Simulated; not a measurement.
Problem. All-electron atom: Cm XC in [He] 2s2 2p3. Method: non-relativistic Kohn-Sham, BLYP, spin-polarised, spherical densities, point nucleus; open shells are filled with parallel spins first (spin-orbit coupling, left out, can overturn this in heavy ions); relativity is left out, which matters for an element this heavy; computed with a radial shooting solver on a logarithmic mesh with Libxc functionals. Some entries of the table are withheld. Estimate them.

| orbital | occ. | eigenvalue (eV) | <r> (bohr) |
|---|---|---|---|
| 1s up | 1 | (1) | (2) |
| 1s down | 1 | (3) | (4) |
| 2s up | 1 | (5) | 0.06407 |
| 2s down | 1 | (6) | 0.06418 |
| 2p up | 3 | -28334.22 | 0.05379 |
| 2p down | 0 | -28195.08 | 0.05391 |

Solution. 
(1) 1s up eigenvalue (eV): -120336.8
(2) 1s up <r> (bohr): 0.01572
(3) 1s down eigenvalue (eV): -120267.9
(4) 1s down <r> (bohr): 0.01571
(5) 2s up eigenvalue (eV): -28663.92
(6) 2s down eigenvalue (eV): -28553.96

Timing: the run behind this took 0.08 s on one thread (processor not recorded).
